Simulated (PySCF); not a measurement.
Species: Cu(IH)H, C₃H₅CuN₂ (singlet state).
Cartesian coordinates in Å at the PBE0-D3(BJ)/def2-SVP level; atoms count from 1:
```
atom  x, y, z in Å
Cu1   -0.002   -0.025   -2.618
C2     0.008   -0.015   -0.696
N3    -0.810    0.654    0.149
C4    -0.513    0.430    1.476
C5     0.543   -0.425    1.480
N6     0.831   -0.671    0.154
H7    -1.550    1.256   -0.187
H8    -1.065    0.881    2.296
H9     1.099   -0.865    2.302
H10    1.571   -1.275   -0.177
H11   -0.013   -0.030   -4.148
```

NICS is the negative of the GIAO shielding at a point without a nucleus: at the ring centre (0) and 1 Å above and below it (1); zz is the component along the ring normal. Level: GIAO B3LYP/pcSseg-1 (pcSseg-2 on Cu) (PySCF, non-relativistic, gas phase) on the PBE0-D3(BJ)/def2-SVP geometry, one conformer.

Ring bond lengths (Å): C2–N3 1.353, N3–C4 1.378, C4–C5 1.359, C5–N6 1.378, N6–C2 1.353.

**Question.** What do the NICS probes read (ppm)?

**Answer.** 
```
          ring                      type  NICS(0)  NICS(1), two faces  NICS(1)zz, two faces  rms pucker (Å)  centre to ring atoms, mean (Å)
C2–N3–C4–C5–N6  5-membered ring with 2 N    -13.8       -10.6 / -10.6         -27.8 / -27.8            0.00                            1.16
```

**Question.** What can be read from them?

**Answer.** 
- C2–N3–C4–C5–N6: mean NICS(1)zz -27.8 ppm, shielded.

**Question.** At the first NICS(1) probe listed for ring C2–N3–C4–C5–N6, 1 Å off the ring, what do the in-plane components average?

**Answer.** The isotropic value is a third of the trace: (3 × -10.6 − (-27.8))/2 = -2.0 ppm.

**Question.** List the ring angles.

**Answer.** 
- C2–N3–C4–C5–N6: C2 102.4°, N3 113.0°, C4 105.8°, C5 105.8°, N6 113.0°; sum 540.0° against 540° for a flat convex ring.

**Question.** What are the shieldings of the ring atoms and their hydrogens in the same run (means over atoms taken as equivalent)?

**Answer.** 
```tsv
atoms	environment	σ isotropic (ppm)	principal values of the symmetric part, first atom (ppm)
C2	carbon bonded to Cu and 2 N	-7.5	-163.8, 5.1, 136.3
N3 (×2)	nitrogen bonded to 2 C and H	60.3	-64.1, 88.7, 156.0
C4 (×2)	carbon bonded to C, N and H	59.4	-21.8, 59.8, 140.2
H7 (×2)	hydrogen on nitrogen	23.06	17.1, 25.2, 26.9
H8 (×2)	hydrogen on carbon	24.63	22.0, 25.3, 26.6
```

**Question.** How do the values depend on the level or the medium?

**Answer.** 
```csv
level,"NICS(0), C2–N3–C4–C5–N6","mean NICS(1)zz, C2–N3–C4–C5–N6"
"B3LYP/pcSseg-1 (pcSseg-2 on Cu), gas",-13.8,-27.8
"PBE/pcSseg-1 (pcSseg-2 on Cu), gas",-13.7,-27.2
"PBE0/pcSseg-1 (pcSseg-2 on Cu), gas",-14.1,-28.4
```

The geometry is the same throughout.

Wall-clock times with 11 atoms in the input: B3LYP/pcSseg-1 Cu:pcSseg-2 NMR shielding, 19 s; PBE0/pcSseg-1 Cu:pcSseg-2 NMR shielding, 29 s; PBE/pcSseg-1 Cu:pcSseg-2 NMR shielding, 36 s. They ran on one thread of Arm Neoverse V1. Each time covers all that its run computed. The hosts were shared, so the times are rough.
